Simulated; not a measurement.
Reaction (ligand exchange at the Si–O bond): `OCBO[SiH3]` + `[NH2][AlH][Cl]` → `[SiH3][NH][AlH][Cl]` + `OBCO`

Computed with an electronic-structure code on PBE0-D4/def2-TZVP structures; ΔE is electronic, products minus reactants. CCSD(T)/CBS adds triple-zeta CCSD(T) − MP2 to the extrapolated MP2 energy (def2 sets, frozen cores). DFT in def2-TZVPP. Each species was taken in one conformer, which may not be the lowest.

CCSD(T)/CBS gives +0.25 eV.

Another level gave +0.24 eV. Which?
A. B2PLYP/def2-TZVPP
B. HF/def2-TZVPP
C. PBE/def2-TZVPP
D. CCSD(T)/def2-TZVPP

D. CCSD(T)/def2-TZVPP 0.24, PBE 0.19, HF/def2-TZVPP 0.42, B2PLYP 0.29 eV.

Largest T1 diagnostic among the species: 0.012.

In def2-TZVPP, CCSD(T) changes the Hartree–Fock value by −0.18 eV (the triples alone add −0.03 eV) and MP2 changes it by −0.19 eV. The D4 term adds −0.04 eV with B3LYP and −0.02 eV with PBE0; it sums over pairs of atoms, weighted by their polarisabilities, and B3LYP, whose exchange is more repulsive, gets the larger term.

B3LYP here is the variant with VWN-RPA as its local correlation; programs differ in this.

CCSD(T)/CBS has its own doubt, a few kJ/mol and more with outer-core shells, so smaller differences from it don't rank the levels.

Wall-clock times of runs on species here (6 to 12 atoms): PBE0-D4/def2-TZVPP single point (4 runs), 1.1 to 5.5 s each; CCSD(T)/def2-TZVPP single point (4 runs), 6 s to 3.1 min each. They ran on 2 to 4 threads of Arm Neoverse V1 or Arm Neoverse V2 (where recorded). Some hosts were shared with other jobs. The program was a development build.
